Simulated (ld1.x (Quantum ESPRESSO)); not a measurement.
## Scattering properties, PAW potential for magnesium (Mg)

Mg, PAW, made with ld1.x (Quantum ESPRESSO) 7.5 (PBE, scalar-relativistic). Core [He], reference 2s2 2p6 3s2 3p0. Waves: 2s (bound): rcut 1.15, rcutus 1.30 bohr; 3s (bound): rcut 1.15, rcutus 1.30 bohr; 2p (bound): rcut 1.30, rcutus 1.55 bohr; 3p (bound, empty): rcut 1.30, rcutus 1.55 bohr. Local part: all-electron potential smoothed inside 1.10 bohr (lloc = -1). Core correction: Bessel-smoothed model core inside 1.00 bohr. Augmentation charge: BESSEL, radius 0.90 bohr.

The phase is arctan(r·u′/u) with u = r·R(r), unwrapped; energies in Ry, scanned from -8 to 5 Ry. A pole is an energy at which the radial function vanishes at the test radius. The pseudo phase is shifted by a multiple of π to meet the all-electron one at the reference energy, and phase errors are pseudo minus all-electron; the curves can meet again beyond the range given. Levels narrower than the energy grid can be missing from the lists of poles.

| channel | radius (bohr) | reference energy (Ry) | poles, all-electron | poles, pseudo | unbroken range about the reference energy with phases within 0.05 rad | phase error 1 Ry above the reference energy (rad) |
| --- | --- | --- | --- | --- | --- | --- |
| s | 1.71 | -0.35 | -5.70 | -5.70, 4.32 | -0.4 to 0.2 | -0.144 |
| p | 1.71 | -0.10 | -3.20 | -3.21 | below 1.8 | -0.005 |

The ghost test of this file was not conclusive. Its overlap operator is not positive definite in a basis up to 400 Ry (lowest eigenvalue s -21.51), so the file is unfit for use: the generalised eigenproblem breaks down once the basis is large enough, and its test numbers describe a broken file.

Phases in the s channel:

| E (Ry) | all-electron | pseudo |
| --- | --- | --- |
| -8.00 | 1.320 | 1.324 |
| -7.52 | 1.301 | 1.306 |
| -7.04 | 1.270 | 1.275 |
| -6.56 | 1.197 | 1.204 |
| -6.08 | 0.516 | 0.536 |
| -5.60 | -1.636 | -1.634 |
| -5.12 | -1.750 | -1.745 |
| -4.64 | -1.795 | -1.788 |
| -4.16 | -1.826 | -1.817 |
| -3.68 | -1.853 | -1.843 |
| -3.20 | -1.881 | -1.870 |
| -2.72 | -1.913 | -1.899 |
| -2.24 | -1.950 | -1.934 |
| -1.76 | -1.995 | -1.978 |
| -1.28 | -2.054 | -2.035 |
| -0.80 | -2.133 | -2.115 |
| -0.32 | -2.246 | -2.247 |
| 0.16 | -2.417 | -2.451 |
| 0.64 | -2.685 | -2.824 |
| 1.12 | -3.084 | -3.405 |
| 1.60 | -3.543 | -3.937 |
| 2.08 | -3.912 | -4.252 |
| 2.56 | -4.153 | -4.431 |
| 3.04 | -4.308 | -4.543 |
| 3.52 | -4.412 | -4.621 |
| 4.00 | -4.485 | -4.680 |
| 4.48 | -4.541 | -4.727 |
| 4.96 | -4.584 | -4.769 |

The calculation behind this took 2.1 s of wall time on one thread (processor not recorded).
